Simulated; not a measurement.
Species: Cm+. Configuration: [Rn] 5f7 7p2 (not the ground configuration). Calculated with a radial shooting solver on a logarithmic mesh with Libxc functionals: scalar-relativistic Kohn-Sham, r2SCAN, spin-polarised, spherical densities, finite nucleus; open shells are filled with parallel spins first (spin-orbit coupling, left out, can overturn this in heavy ions); meta-GGA in the generalised Kohn-Sham scheme; Fermi nuclear charge, rms radius 5.8153 fm.

Radial electron density D(r) = 4 pi r^2 rho(r):

| r (bohr) | D(r) (e/bohr) | spin D(r) |
|---|---|---|
| 0.002251 | 69.25 | -0.0000141 |
| 0.0031 | 92.59 | 0.00000293 |
| 0.004304 | 116.9 | 0.0000638 |
| 0.005927 | 134.9 | 0.000226 |
| 0.008228 | 140.6 | 0.000618 |
| 0.01133 | 132.4 | 0.00139 |
| 0.0156 | 122.9 | 0.00261 |
| 0.02166 | 135.2 | 0.00367 |
| 0.02983 | 171.7 | 0.00235 |
| 0.04141 | 190.8 | -0.00330 |
| 0.05702 | 163.8 | 0.000141 |
| 0.07853 | 155.4 | 0.0805 |
| 0.109 | 185.4 | 0.417 |
| 0.1501 | 148.3 | 1.14 |
| 0.2084 | 117.6 | 1.80 |
| 0.287 | 135.3 | 1.13 |
| 0.3952 | 79.72 | -0.0367 |
| 0.5487 | 46.22 | 1.90 |
| 0.7556 | 38.74 | 5.99 |
| 1.049 | 21.24 | 6.75 |
| 1.444 | 12.21 | 3.91 |
| 2.005 | 4.791 | 1.08 |
| 2.761 | 1.136 | 0.428 |
| 3.803 | 0.6878 | 0.641 |
| 5.279 | 0.4157 | 0.415 |
| 7.27 | 0.07919 | 0.0792 |
| 10.09 | 0.003164 | 0.00316 |

D(r) has 4 maxima, at r = 0.00784, 0.0398, 0.112, 0.274 bohr, and minima at 0.0161, 0.0702, 0.195 bohr, inside which lie 1.82, 10.78, 30.14 electrons.

Run time: the calculation behind this needed 0.38 s of wall time on one thread (processor not recorded).
